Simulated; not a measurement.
Consider the ligand exchange at a B–C bond: `NCBBr` + NH₃ → `NBBr` + CH₃NH₂.

Program: an electronic-structure code. Geometries: PBE0-D4/def2-TZVP. ΔE: electronic, gas phase. CCSD(T)/CBS adds triple-zeta CCSD(T) − MP2 to the extrapolated MP2 energy (def2 sets, frozen cores). This one scheme is used for every species. Functionals use def2-TZVPP. For Br outer-core shells are correlated without core-valence functions, which leaves a few kJ/mol of doubt a bond. Scalar relativity is left out up to krypton. Each species was taken in one conformer, which may not be the lowest.

`NCBBr`:

Z-matrix (Å, degrees):
```
C
B 1 1.546
N 1 1.443 2 118.4
H 1 1.100 2 106.7 3 125.2
H 1 1.113 2 101.7 3 -127.0
Br 2 1.910 1 121.9 3 12.0
H 2 1.191 1 121.6 3 -171.2
H 3 1.011 1 111.5 2 -38.9
H 3 1.010 1 112.1 2 -160.8
```

NH₃:

Z-matrix (Å, degrees):
```
N
H 1 1.013
H 1 1.013 2 107.1
H 1 1.013 2 107.1 3 -114.5
```

`NBBr`:

```xyz
6

N     0.227    0.068   -0.744
B     0.004    0.011    0.617
Br   -1.711   -0.579    1.279
H     1.106    0.370   -1.129
H    -0.466   -0.184   -1.429
H     0.841    0.315    1.406
```

CH₃NH₂:

Z-matrix (Å, degrees):
```
C
N 1 1.453
H 1 1.092 2 109.4
H 1 1.100 2 115.4 3 -121.6
H 1 1.092 2 109.4 3 116.8
H 2 1.012 1 110.6 3 62.6
H 2 1.012 1 110.6 3 -179.3
```

```
        level  ΔE (kJ/mol)
       PBE-D4       -126.4
       B2PLYP       -135.4
          PBE       -129.3
HF/def2-TZVPP       -141.5
```

(1) What does CCSD(T)/CBS give? (An estimate is asked.)

Largest T1 diagnostic among the species: 0.010.

## Answers

(1) Computed: -127.3 kJ/mol. The listed levels differ from it by 0.9, -8.1, -2.0, -14.2 kJ/mol.

In def2-TZVPP, CCSD(T) changes the Hartree–Fock value by +11.7 kJ/mol (the triples alone add +1.3 kJ/mol) and MP2 changes it by +10.9 kJ/mol. The D4 term adds +4.8 kJ/mol with B3LYP and +2.7 kJ/mol with PBE0; it sums over pairs of atoms, weighted by their polarisabilities, and B3LYP, whose exchange is more repulsive, gets the larger term.

B3LYP here is the variant with VWN-RPA as its local correlation; programs differ in this.

CCSD(T)/CBS has its own doubt, a few kJ/mol and more with outer-core shells, so smaller differences from it don't rank the levels.

Wall-clock times of runs on species here (4 to 9 atoms): PBE0-D4/def2-TZVPP single point (4 runs), 0.46 to 2.3 s each on 2 to 4 threads; PBE-D4/def2-TZVPP single point (4 runs), 1.1 to 1.9 s each on 2 to 4 threads; PBE0-D4/def2-TZVP relaxation (4 runs), 2.4 to 36 s each on 2 to 4 threads; CCSD(T)/def2-TZVPP single point (4 runs), 1.6 to 97 s each on 2 to 4 threads; PBE0-D4/def2-TZVP vibrational analysis (3 runs), 7.5 to 47 s each on 2 threads. They ran on AMD EPYC 7R13 or Arm Neoverse V1 (where recorded). Some hosts were shared, and the program was a development build.
